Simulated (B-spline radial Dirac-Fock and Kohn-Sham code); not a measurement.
**Relativistic shifts of the levels of Mt¹¹⁺**

System: meitnerium as Mt¹¹⁺, [Rn] 5f12 (tabulated as the ground configuration, which this calculation does not bear out).

Both columns are ΔSCF binding energies of the configuration average from a radial atomic solver: non-relativistic Hartree-Fock with a point nucleus, and Dirac-Fock with a finite nucleus and the Coulomb interaction alone, averaged over the two j levels with weights 2j+1.

```tsv
shell	Hartree-Fock (eV)	Dirac-Fock (eV)	shift (eV)	shift (%)
1s	143773.8	178870.1	+35096.34	+24.41
2s	26138.7	36187.1	+10048.46	+38.44
2p	25406.4	28935.3	+3528.88	+13.89
3s	7183.6	9837.0	+2653.39	+36.94
3p	6813.5	7843.3	+1029.85	+15.11
3d	6128.6	6096.0	-32.61	-0.53
4s	2166.1	2940.8	+774.72	+35.77
4p	1983.8	2277.1	+293.30	+14.78
4d	1643.6	1630.5	-13.11	-0.80
5s	673.3	891.6	+218.31	+32.43
5p	592.4	667.4	+74.95	+12.65
5d	445.3	435.3	-9.97	-2.24
5f	258.4	236.7	-21.71	-8.40
6s	241.7	296.9	+55.18	+22.83
6p	209.0	225.7	+16.61	+7.94
```

Relativity binds 1s, 2s, 2p, 3s, 3p, 4s, 4p, 5s, 5p, 6s, 6p more strongly, among those listed most of all 2s in relative terms, and 3d, 4d, 5d, 5f more weakly, because the contracted s and p shells screen the nucleus better.
